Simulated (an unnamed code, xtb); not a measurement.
One start relaxed at several levels (xtb for GFN2-xTB, else the unnamed code in def2-TZVPD; the unnamed code runs restricted): [C2H7OSi]− (intended: bonds 6 C–H, 2 C–Si, 1 H–Si, 1 O–Si), positions of C3 and O4 exchanged.

```xyz
11

C      0.6120    -1.1237     0.8705
Si    -0.7987     0.0642     0.3065
C     -1.4889     0.8529     1.4295
O      0.0392     1.1176    -1.0674
H      1.4627    -1.1457     0.1910
H      0.9869    -0.8174     1.8466
H      0.2516    -2.1453     0.9797
H     -1.6804    -0.8510    -0.5084
H      0.8618     1.7099    -0.6672
H     -0.6826     1.8157    -1.4904
H      0.4363     0.5230    -1.8905
```
Charge -1, spin multiplicity 1.

Bonds are judged by distance (1.2 times the sum of covalent radii, 1.32 for bridging hydrogen, 1.5 where pieces are held stiffly; atoms across a flat four-ring of two O, N, S or halogen bridges, and doubly bridged s-block atoms, are not joined).

| level | first stationary point | lowering from it (kcal/mol) | final structure | point group | C–Si bonds (Å) | C–H bonds (Å) | O–H bonds (Å) | lowest mode (cm⁻¹) | rough cost (core-s, shared machine) |
|---|---|---|---|---|---|---|---|---|---|
| GFN2-xTB | minimum of the loosely bound pieces | 0.0 | complex of C2H5OSi + H2 (closest contact O···H 1.9 Å, total charge -1), C[Si@H]1[CH-]O1.[H][H] | C1 | 1.807 to 1.901 | 1.086 to 1.119 | - | 58 | - |
| PBE | minimum of the loosely bound pieces | 0.0 | complex of C2H5Si + H2O (closest contact C···H 1.7 Å, total charge -1), O.[H]/[C-]=[SiH]\C | C1 | 1.717 to 1.930 | 1.100 to 1.107 | 0.972 to 1.063 | 53 | 500 |
| PBE0 | minimum of the loosely bound pieces | 0.0 | complex of C2H5Si + H2O (closest contact C···H 1.8 Å, total charge -1), O.[H]/[C-]=[SiH]\C | C1 | 1.702 to 1.914 | 1.093 to 1.099 | 0.960 to 1.030 | 52 | 700 |

Which piece holds the charge is not read from the run. Distances between the pieces and their soft modes are only loosely converged.
GFN2-xTB: Another start of this set ends 109.4 kcal/mol lower at this level (the intended structure, bonds 6 C–H, 2 C–Si, 1 H–Si, 1 O–Si; Cs).
PBE: Another start of this set ends 85.9 kcal/mol lower at this level (the intended structure, bonds 6 C–H, 2 C–Si, 1 H–Si, 1 O–Si; Cs).
PBE0: Another start of this set ends 92.0 kcal/mol lower at this level (the intended structure, bonds 6 C–H, 2 C–Si, 1 H–Si, 1 O–Si; Cs).
